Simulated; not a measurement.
An input meant for the cluster W3S8⁻ (charge -1, doublet; with a point charge).

```yaml
crystal:
  periodic: [false, false, false]
  atoms:
    - {symbol: W, position_ang: [-0.329189, -2.134604, 0.238939]}
    - {symbol: W, position_ang: [1.134186, 1.593003, -0.946625]}
    - {symbol: W, position_ang: [-1.100313, 0.689777, 0.811723]}
    - {symbol: S, position_ang: [1.447581, 1.002787, -2.964197]}
    - {symbol: S, position_ang: [-0.114674, -3.002213, -1.689380]}
    - {symbol: S, position_ang: [-1.188232, 1.357562, 2.809975]}
    - {symbol: S, position_ang: [1.075472, -0.244652, 0.560130]}
    - {symbol: S, position_ang: [-2.429082, -1.159415, 0.438174]}
    - {symbol: S, position_ang: [2.862612, 3.340719, -0.283327]}
    - {symbol: S, position_ang: [2.562612, 3.040719, -0.333327]}
    - {symbol: S, position_ang: [-1.017847, 2.432939, -0.697923]}
basis:
  gaussian: {orbitals: def2-mTZVP, point_charges: [{charge: 2.00, position_ang: [5.630, -0.849, -0.345]}]}
total_charge: -1
magnetization: {spin_polarized: true, initial_magnetization: 1}
hamiltonian: {xc: {name: PBE}, dispersion: d3bjatm}
scf: {omitted_lower_state_checks: [starts]}
```

```sh
$ dft run in.yaml --threads 4 --pin off --events-out ev --progress --plain --max-ram 6963MiB
```

Output, abridged:

```
Functional definition: PBE
2834 factors; their error is unknown
mean field evaluation 1: about -90810.1736 eV, gradient 1.9e2 eV
mean field evaluation 2: about -87408.3798 eV, gradient 5.1e2 eV
mean field evaluation 4: about -90578.2088 eV, gradient 2.4e2 eV
mean field evaluation 8: about -91032.2762 eV, gradient 8.0e0 eV
mean field evaluation 16: about -91035.4654 eV, gradient 1.5e-1 eV
a density is far from that of the atoms, so the factors are made again for it
2865 factors; integrals over basis functions are off by at most 1.3e-4 eV
mean field evaluation 32: about -91035.1112 eV, gradient 1.4e-2 eV
mean field -91035.11115420 eV, -3345.4786291021 hartree, gradient 1.3e-6 eV, S^2 1.233704; 0 other end points of the search recorded, 0 dependent functions left out
reference -91035.11121474 eV, -3345.4786313270 hartree; 86, 85 occupied and 198, 199 virtual orbitals, 2865 factors
Total energy: -91036.21770974 eV, -3345.5192942683 hartree
Checks for a lower state left out: starts
```

(1) Something in this input is off. What?

## Answers

(1) One atom was put on top of another. Self-consistency was reached. The result belongs to that input, not to the species as meant. The highest occupied level of an anion often lies above zero with these methods, and sets without diffuse functions describe the outer electron poorly. The charge -1 doublet is spin-contaminated (final ⟨S²⟩ up to 1.23, 0.75 for a pure state).

Time and hardware: the run behind this (11 atoms in its input) took 40 s on 4 threads of Intel Xeon Platinum 8488C. The host was shared, so the time is rough. The program was a development build.
